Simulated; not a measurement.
The gradient vanishes at this geometry of C5H10S.

```xyz
16

C     -0.2271    -0.0887    -0.2742
C      1.9973     0.2909     0.3066
C      0.6130     0.2921     0.9673
S      1.3020    -0.1632    -1.3185
C     -1.1866     0.9914    -0.7255
C     -0.9204    -1.4295    -0.1631
H      2.4979     1.2586     0.2922
H      2.6870    -0.4599     0.6915
H      0.3337     1.2665     1.3729
H      0.5217    -0.4424     1.7699
H     -1.6179     0.7488    -1.6999
H     -0.6830     1.9556    -0.8093
H     -2.0086     1.0880    -0.0074
H     -0.2253    -2.2069     0.1577
H     -1.3453    -1.7307    -1.1239
H     -1.7383    -1.3708     0.5638
```
Charge 0, spin multiplicity 1.

Task: A frequency calculation with PBE0-D3(BJ)/def2-TZVP, restricted as run follows. What does it show?

Result: First-order saddle, 84i cm⁻¹. Modes (cm⁻¹): 84i, 230, 269, 283, 333, 363, 379, 532, 617, 762, 780, 867, 925, 954, 990, 1012, 1013, 1069, 1155, 1218, 1229, 1251, 1286, 1308, 1393, 1409, 1466, 1474, 1474, 1487, 1492, 1500, 3032, 3037, 3070, 3087, 3105, 3110, 3116, 3133, 3136, 3142. The lowest imaginary mode moves mainly H8, H7, H9, H10, C2. Stepping along it and relaxing lowers the energy by 0.52 kcal/mol: the bonds are kept (that point against this one: another conformation, C–C–C–C torsions 95/135° against 115°), and the point group is then C1 (minimum). The finite-difference Hessian keeps the D3 coordination weights fixed. Another start of this set ends 3.21 kcal/mol lower than the final point (C[C@@H]1SC1(C)C; C1).
